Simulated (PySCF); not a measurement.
Geometry:
| atom | x (Å) | y (Å) | z (Å) |
| --- | --- | --- | --- |
| C1 | -3.110 | 1.191 | -0.320 |
| N2 | -2.003 | 0.907 | -0.817 |
| Si3 | -0.827 | -0.265 | -0.287 |
| N4 | -0.679 | -1.276 | -1.679 |
| P5 | -1.415 | -1.678 | 1.375 |
| C6 | 0.688 | 0.770 | 0.251 |
| C7 | 1.853 | 0.731 | -0.753 |
| C8 | 2.579 | -0.265 | 0.158 |
| C9 | 1.587 | 0.063 | 1.279 |
| H10 | -3.715 | 1.974 | -0.769 |
| H11 | -3.539 | 0.699 | 0.562 |
| H12 | -0.072 | -2.077 | -1.626 |
| H13 | -0.604 | -0.831 | -2.579 |
| H14 | -2.738 | -1.713 | 0.978 |
| H15 | -1.651 | -0.659 | 2.281 |
| H16 | 0.384 | 1.778 | 0.537 |
| H17 | 1.618 | 0.383 | -1.757 |
| H18 | 2.372 | 1.685 | -0.829 |
| H19 | 3.627 | -0.054 | 0.365 |
| H20 | 2.489 | -1.293 | -0.190 |
| H21 | 1.148 | -0.794 | 1.795 |
| H22 | 2.000 | 0.742 | 2.024 |

Fast rotation and ring inversion assumed for equivalent nuclei, non-relativistic, in vacuum, single conformer. Shielding tensors at PBE0/pcSseg-1 (GIAO); geometry: GFN2-xTB; PySCF.

δ = σ(ref) − σ, references computed at the same level: TMS for 13C, 1H, 29Si; NH3 for 15N; 31P against H3PO4.

```csv
atoms,nucleus,count,Hirshfeld charge,δ (ppm)
H19,1H,1,0.04,2.00
C1,13C,1,0.02,?
H11,1H,1,0.04,?
H16,1H,1,0.03,?
Si3,29Si,1,0.39,?
H18,1H,1,0.04,2.48
N2,15N,1,-0.23,432.0
H22,1H,1,0.04,2.33
N4,15N,1,-0.32,23.4
C8,13C,1,-0.07,?
H12/H13,1H,2,0.12,0.83
H21,1H,1,0.02,?
C9,13C,1,-0.08,24.7
C7,13C,1,-0.07,23.4
H20,1H,1,0.04,1.98
H17,1H,1,0.03,2.18
P5,31P,1,-0.04,-321.7
H10,1H,1,0.05,8.41
H14/H15,1H,2,-0.01,0.77
C6,13C,1,-0.12,24.8
```

Q: Estimate the values marked ?.

A: 
- C1: 168.1 ppm, C=N carbon
- C8: 21.7 ppm, sp3 CH2 in a ring; a saturated carbon with 2 carbon neighbours and no heteroatom attached
- H11: 8.61 ppm, hydrogen on a C=N carbon
- H21: 1.79 ppm, hydrogen on an sp3 CH2 in a ring
- H16: 1.46 ppm, hydrogen on an sp3 CH bonded to Si
- Si3: 17.7 ppm, silicon bonded to C, 2 N, P

OH/NH shifts are gas-phase values; hydrogen bonding in solution moves them, usually downfield. Shifts are as computed. Against solution values, carbons near 30 ppm lie about +3 ppm off and those near 130 ppm about +5 ppm. Of 1309 compounds with measured shifts, 239 miss one by over three times the rms of a fit or turn the order of signals round; such compounds aren't used in these exercises. Experimental scales use liquid or dissolved standards, which lie at an offset from isolated NH3 (liquid NH3: subtract about 20 ppm) and H3PO4. Unscaled 15N shifts of sp2 nitrogen come out 20 to 40 ppm too high even then.

Timing: the PBE0/pcSseg-1 NMR shielding run behind this (22 atoms in its input) took 1.7 min on one thread of Arm Neoverse N1, with a peak memory of 1 GiB. The host was shared with other jobs.
